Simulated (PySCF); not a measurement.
## Electron correlation in Lr⁷³⁺ (lawrencium, charge +73)

Starting occupation: [Ar] 3d10 4s2. All numbers are calculated (PySCF 2.14, X2C-1e with screened-nucleus spin-orbit coupling, Gaussian nucleus, in an even-tempered Gaussian basis (17 s from 6.7 bohr⁻², ratio 2.6; 16 p from 8.7 bohr⁻², ratio 2.6; 10 d from 8.7 bohr⁻², ratio 2.6; 6 f from 9 bohr⁻², ratio 2.8)). Frozen: [Ar]; 12 electrons correlated; the 84 highest virtual spinors left out.

MP2 pair energies summed by pair of shells (mhartree):

```
       pair   energy  share (%)
3d3/2-3d5/2  -193.21       34.4
3d5/2-3d5/2  -136.99       24.4
4s1/2-4s1/2   -65.69       11.7
3d5/2-4s1/2   -65.42       11.6
3d3/2-3d3/2   -59.47       10.6
3d3/2-4s1/2   -41.55        7.4
```

Total MP2 correlation energy: -562.34 mhartree.

The virtual space was cut to 68 spinors, which keep -543.59 of the -562.34 mhartree of MP2 correlation.

| level | correlation energy (mhartree) |
| --- | --- |
| CCSD | -548.69 |
| (T) | -0.45 |
| CCSD(T) | -549.14 |

Diagnostics: T1 = 6.0e-05, largest double amplitude 0.058.

Is a single reference adequate?

Yes: T1 lies below 0.03 and no double amplitude reaches 0.07.

The coupled-cluster values are those of the cut space; adding the MP2 remainder, -18.75 mhartree, estimates the full space.

At this charge the one-electron X2C treatment keeps the bare 1/r₁₂, with no two-electron picture change or Breit term. The effect here is smaller than on the frozen 1s shell.

Cost: of two timed runs behind this, the shorter took 7.6 s of wall time and the longer 91 s, on one thread of Arm Neoverse V2. The hosts were shared with other jobs. Work shared with other runs, such as the integrals, isn't counted.
